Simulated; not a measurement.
## Ligand exchange: C2H3F3 + C2H6O3Si → C2H3F3O + C2H6O2Si

Species: C2H3F3 (1,1,1-trifluoroethane) `CC(F)(F)F`, singlet; C2H6O3Si `C=C[Si](O)(O)O`, singlet; C2H3F3O (2,2,2-trifluoroethanol) `OCC(F)(F)F`, singlet; C2H6O2Si `C=C[SiH](O)O`, singlet. The partners trade H for OH: C–H and Si–OH bonds give way to C–OH and Si–H.

Shapes, held fixed at every level: PBE0-D4/def2-TZVP. Flexible molecules stand in one conformer, not always the lowest. Programs: an electronic-structure code. The zero-point and thermal change to 298 K, harmonic and unscaled (PBE0-D4/def2-TZVP), is -2.3 kJ/mol.

```
                level                   kind  ΔH(298 K) (kJ/mol)  less CCSD(T)/CBS estimate
        HF/def2-TZVPP           Hartree–Fock              +216.7                       -0.6
    PBE-D4/def2-TZVPP                    GGA              +202.8                      -14.5
 r2SCAN-D4/def2-TZVPP               meta-GGA              +216.8                       -0.5
r2SCAN0-D4/def2-TZVPP          global hybrid              +219.6                       +2.3
     CCSD(T)/def2-SVP  coupled cluster or CI              +189.7                      -27.6
   CCSD(T)/def2-TZVPP  coupled cluster or CI              +214.5                       -2.8
 CCSD(T)/CBS estimate  coupled cluster or CI              +217.3                        0.0
```

The highest level, CCSD(T)/CBS estimate, gives ΔH(298 K) = +217.3 kJ/mol; the levels span +189.7 to +219.6. The column of differences is taken from that level and isn't an error. No measured value is set beside it here. The CBS estimate extrapolates MP2 from def2-TZVPP and def2-QZVPP and adds CCSD(T) − MP2 in the triple-zeta set, cores frozen.

Timing: 24 of the runs behind this (inputs of 8 to 12 atoms) took 0.75 s to 6.3 min of wall time each (median 4.3 s), on 2 to 4 threads of various AMD EPYC and Arm Neoverse processors (where recorded). Of these: PBE-D4/def2-TZVPP single point (4 runs), 0.75 to 3.1 s each; PBE0-D4/def2-TZVP vibrational analysis (4 runs), 39 s to 3.7 min each. The times give a sense of scale, and aren't a controlled comparison. Some hosts were shared with other jobs. The program was a development build.
